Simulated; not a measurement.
Someone proposes this structure and relaxes it. CH8Si3 (intended: SMILES C1[SiH2][SiH2][SiH2]1), all coordinates scaled by 1.40.

```xyz
12

C      0.9977     0.6230     1.4351
Si     1.2100    -1.6204     0.0751
Si    -1.1796    -0.7366    -1.6968
Si    -1.0330     1.7309     0.1795
H      2.2808     1.4862     1.2929
H      0.6499     0.3439     2.9226
H      2.9730    -1.7112    -0.9831
H      0.7579    -3.2627     1.2305
H     -0.6259    -0.3057    -3.6319
H     -2.8670    -1.8754    -1.3923
H     -0.4743     3.4397    -0.8226
H     -2.6895     1.8882     1.3909
```
Charge 0, spin multiplicity 1.

Problem. What does the optimisation end at, by PBE0/def2-TZVP, restricted as run?

Solution. After 11 energy evaluations the energy has fallen by 408.1 kcal/mol and the intended bonds are there. Against the start: Newly counted as bonds: C1–Si2 (2.63 → 1.90 Å), C1–Si4 (2.63 → 1.90 Å), C1–H5 (1.55 → 1.09 Å), C1–H6 (1.55 → 1.09 Å), Si2–Si3 (3.10 → 2.36 Å), Si2–H7 (2.06 → 1.49 Å), Si2–H8 (2.06 → 1.49 Å), Si3–Si4 (3.10 → 2.36 Å), and likewise the four Si–H bonds on Si3 and Si4. The end point (C2v): first-order saddle, 86i cm⁻¹. The lowest imaginary mode moves mainly H5, H6, H7, H12, H11.
Displaced along the imaginary mode, the structure relaxes by a further 1.08 kcal/mol and now the bonds are those of the previous point (now against before: another conformation, Si–C–Si–Si torsions 25° against 0°). The end point (Cs): minimum.

Final geometry:
```xyz
12

C      0.5089     0.3027     1.2175
Si     0.9932    -1.0502    -0.0233
Si    -0.9874    -0.6229    -1.2162
Si    -0.5918     1.3180     0.0504
H      1.3251     0.8336     1.7095
H     -0.1246    -0.1455     1.9910
H      2.1805    -0.6221    -0.8149
H      1.2776    -2.3898     0.5627
H     -1.0195    -0.5981    -2.7016
H     -2.1422    -1.4119    -0.7023
H      0.2341     2.2861    -0.7243
H     -1.7040     2.0651     0.7015
```

Bonds are judged by distance (1.2 times the sum of covalent radii, 1.32 for bridging hydrogen, 1.5 where pieces are held stiffly; atoms across a flat four-ring of two O, N, S or halogen bridges, and doubly bridged s-block atoms, are not joined).
